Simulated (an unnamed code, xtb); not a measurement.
**Ligand exchange: SiH3(CH3) + B(CH3)(NH2)2 → SiH2(CH3)(NH2) + BH(CH3)(NH2)**

Species: SiH3(CH3) (methylsilane), singlet; B(CH3)(NH2)2, singlet; SiH2(CH3)(NH2), singlet; BH(CH3)(NH2), singlet. The partners trade H for NH2: Si–H and B–NH2 bonds give way to Si–NH2 and B–H.

Shapes, held fixed at every level: PBE0-D4/def2-TZVP. Flexible molecules stand in one conformer, not always the lowest. Programs: unnamed code, xtb 6.7.1. The zero-point and thermal change to 298 K, harmonic and unscaled (PBE0-D4/def2-TZVP), is +0.8 kJ/mol.

```tsv
level	kind	ΔH(298 K) (kJ/mol)	less CCSD(T)/CBS estimate	core time (sum over the molecules)
GFN0-xTB	semi-empirical	+184.7	+146.0	–
HF/def2-SVP	Hartree–Fock	+54.7	+16.0	–
SPW92/def2-TZVPP	LDA	+49.5	+10.8	8.3 s
B3LYP-D4/def2-TZVPP	global hybrid	+41.2	+2.5	24 s
r2SCAN0-D4/def2-TZVPP	global hybrid	+42.5	+3.8	27 s
wB97M-V/def2-TZVPP	range-separated hybrid	+40.0	+1.3	67 s
wB97X-V/def2-TZVPP	range-separated hybrid	+40.6	+1.9	50 s
CCSD(T)/CBS estimate	coupled cluster or CI	+38.7	0.0	7.6 min
```

The highest level, CCSD(T)/CBS estimate, gives ΔH(298 K) = +38.7 kJ/mol; the levels span +38.7 to +184.7. GFN0-xTB strays far from the other rows. The column of differences is taken from that level and isn't an error. No measured value is set beside it here. The CBS estimate extrapolates MP2 from def2-TZVPP and def2-QZVPP and adds CCSD(T) − MP2 in the triple-zeta set, cores frozen. Core time is wall time times threads, on shared x86 and Arm servers, and rough.

Hardware: 45 of the runs behind this took 1 to 4 threads of various AMD EPYC, Arm Neoverse and Intel Xeon processors (where recorded). Some hosts were shared with other jobs. The unnamed code was a development build.
